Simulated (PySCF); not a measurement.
Field gradients at the hydrogen positions

C8H13NO.
Atom-mapped SMILES: `[CH3:1][N:2]([CH3:3])[C:4](=[O:5])[C@@H:6]1[CH:7]=[CH:8][CH2:9][CH2:10]1` (hydrogens: H11, H12, H13 on C1; H14, H15, H16 on C3; H17 on C6; H18 on C7; H19 on C8; H20, H21 on C9; H22, H23 on C10)

Geometry (GFN2-xTB, Å), atoms numbered from 1 in this order:
```xyz
23
C8H13NO angstrom
C      2.7920    0.3215   -0.9911
N      1.6961   -0.0680   -0.1309
C      2.0376   -1.1032    0.8109
C      0.5243    0.6076   -0.2212
O      0.3724    1.5055   -1.0273
C     -0.6126    0.1684    0.7084
C     -1.2333   -1.0847    0.1483
C     -2.4143   -0.8506   -0.3970
C     -2.8157    0.5863   -0.2878
C     -1.7736    1.1803    0.6728
H      3.1238   -0.5300   -1.5893
H      3.6321    0.6865   -0.3954
H      2.4433    1.1141   -1.6488
H      2.4917   -1.9409    0.2748
H      2.7676   -0.7292    1.5373
H      1.1691   -1.4700    1.3454
H     -0.2281    0.0400    1.7232
H     -0.7231   -2.0329    0.1663
H     -3.0387   -1.5764   -0.8895
H     -3.8356    0.7042    0.0810
H     -2.7592    1.0581   -1.2715
H     -1.4234    2.1530    0.3338
H     -2.1972    1.2875    1.6716
```

Level: PBE0/pcSseg-1 (PySCF, non-relativistic); Q(2H) = 0.00286 b; rigid geometry, the same for H and D, with no vibrational averaging.

Question: Rank these positions by the coupling χzz of a deuteron there, largest first.
A. H13 (methyl hydrogen)
B. H18 (vinylic hydrogen)
C. H22 (methylene hydrogen)
D. H16 (methyl hydrogen)

Answer: B (228 kHz), D (211 kHz), C (206 kHz), A (201 kHz).

Question: Tabulate Vzz, the asymmetry η and χzz = 234.96 MHz × Q × Vzz for every hydrogen position.

Answer: 
```csv
atom,bonded to,bond length (Å),Vzz (au),η,χzz (kHz)
H11,C1,1.092,0.3023,0.07,203
H12,C1,1.093,0.3014,0.07,203
H13,C1,1.087,0.2992,0.04,201
H14,C3,1.093,0.2971,0.06,200
H15,C3,1.096,0.2942,0.06,198
H16,C3,1.084,0.3141,0.07,211
H17,C6,1.093,0.3024,0.03,203
H18,C7,1.077,0.3388,0.06,228
H19,C8,1.077,0.3382,0.04,227
H20,C9,1.091,0.3086,0.02,207
H21,C9,1.093,0.3031,0.02,204
H22,C10,1.088,0.3060,0.05,206
H23,C10,1.090,0.3090,0.03,208
```

Question: How does χzz go with the bond length over the 13 C–H bonds?

Answer: A straight-line fit has a slope of -14.6 kHz for each 0.01 Å, with a correlation coefficient of -0.94, over lengths from 1.077 to 1.096 Å. The longer bonds have the smaller couplings here.

Question: A static deuteron (I = 1) shows a doublet split by (3/2)χ, (3/4)χ(1 + η) and (3/4)χ(1 − η) with the field along z, y and x of the gradient. What are these for H16?

Answer: With |χ| = 211.1 kHz and η = 0.065: 317, 169 and 148 kHz, to first order and without motion.

One conformer (not necessarily the lowest) at the GFN2-xTB geometry, without solvent, vibrations or thermal averaging. GFN2-xTB frequencies show an imaginary mode (38i cm⁻¹), so this geometry is no minimum at that level. GFN2-xTB bond lengths can be off by several hundredths of an ångström, more for odd bonds, and the gradients follow them. With so small a basis the couplings can be 20 % off.

The run behind these numbers computed NMR shieldings as well. The run took 50 s on one thread of an Arm Neoverse V1 (shared host), and the process peaked at 1.1 GiB of memory.
